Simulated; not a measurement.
All-electron atom: Se4+ in [Ar] 3d10 4s2 (the NIST ground configuration).

Calculated with a radial shooting solver on a logarithmic mesh with Libxc functionals: Dirac Kohn-Sham, LDA (Slater exchange, Perdew-Wang correlation), spin-unpolarised, spherical densities, finite nucleus; Fermi nuclear charge, rms radius 4.14 fm.

Energy parts (hartree):
| part | energy |
|---|---|
| total | -2423.04918 |
| kinetic | 2480.39470 |
| electron-nucleus | -5797.06605 |
| Hartree | 976.85482 |
| exchange-correlation | -83.23265 |

Orbitals (lengths in bohr, moments of r in powers of bohr; r(max) is where P^2 peaks; r(90%) holds 90 % of the orbital's charge):
[
 {"orbital": "1s1/2", "occ.": "2", "eigenvalue (hartree)": "-460.5537", "r(90%)": "0.0789", "<r^2>": "0.002623", "r(max)": "0.02884"},
 {"orbital": "2s1/2", "occ.": "2", "eigenvalue (hartree)": "-60.85724", "r(90%)": "0.303", "<r^2>": "0.04535", "r(max)": "0.1648"},
 {"orbital": "2p1/2", "occ.": "2", "eigenvalue (hartree)": "-54.85043", "r(90%)": "0.276", "<r^2>": "0.03491", "r(max)": "0.1296"},
 {"orbital": "2p3/2", "occ.": "4", "eigenvalue (hartree)": "-53.31819", "r(90%)": "0.281", "<r^2>": "0.03637", "r(max)": "0.1327"},
 {"orbital": "3s1/2", "occ.": "2", "eigenvalue (hartree)": "-9.70542", "r(90%)": "0.857", "<r^2>": "0.3801", "r(max)": "0.5028"},
 {"orbital": "3p1/2", "occ.": "2", "eigenvalue (hartree)": "-7.64823", "r(90%)": "0.891", "<r^2>": "0.3976", "r(max)": "0.4944"},
 {"orbital": "3p3/2", "occ.": "4", "eigenvalue (hartree)": "-7.43130", "r(90%)": "0.907", "<r^2>": "0.4119", "r(max)": "0.5031"},
 {"orbital": "3d3/2", "occ.": "4", "eigenvalue (hartree)": "-3.86535", "r(90%)": "1.03", "<r^2>": "0.4802", "r(max)": "0.4488"},
 {"orbital": "3d5/2", "occ.": "6", "eigenvalue (hartree)": "-3.83199", "r(90%)": "1.04", "<r^2>": "0.4865", "r(max)": "0.4516"},
 {"orbital": "4s1/2", "occ.": "2", "eigenvalue (hartree)": "-2.28517", "r(90%)": "2.30", "<r^2>": "2.833", "r(max)": "1.418"},
 {"orbital": "4p1/2", "occ.": "0", "eigenvalue (hartree)": "-1.79948", "r(90%)": "2.59", "<r^2>": "3.541", "r(max)": "1.567"},
 {"orbital": "4p3/2", "occ.": "0", "eigenvalue (hartree)": "-1.77400", "r(90%)": "2.62", "<r^2>": "3.632", "r(max)": "1.590"},
 {"orbital": "4d3/2", "occ.": "0", "eigenvalue (hartree)": "-1.08206", "r(90%)": "3.48", "<r^2>": "6.302", "r(max)": "2.076"},
 {"orbital": "4d5/2", "occ.": "0", "eigenvalue (hartree)": "-1.07910", "r(90%)": "3.49", "<r^2>": "6.339", "r(max)": "2.083"},
 {"orbital": "4f5/2", "occ.": "0", "eigenvalue (hartree)": "-0.59838", "r(90%)": "5.21", "<r^2>": "13.93", "r(max)": "3.036"},
 {"orbital": "4f7/2", "occ.": "0", "eigenvalue (hartree)": "-0.59834", "r(90%)": "5.21", "<r^2>": "13.93", "r(max)": "3.036"},
 {"orbital": "5s1/2", "occ.": "0", "eigenvalue (hartree)": "-0.94785", "r(90%)": "4.71", "<r^2>": "12.40", "r(max)": "3.211"}
]

The highest occupied level is 4s1/2 at -62.183 eV. The electron density at the nucleus is 3.958e+04 e/bohr^3. The density falls to 0.001 e/bohr^3 at r = 2.92 bohr.

The run behind this took 0.14 s on one thread (processor not recorded).
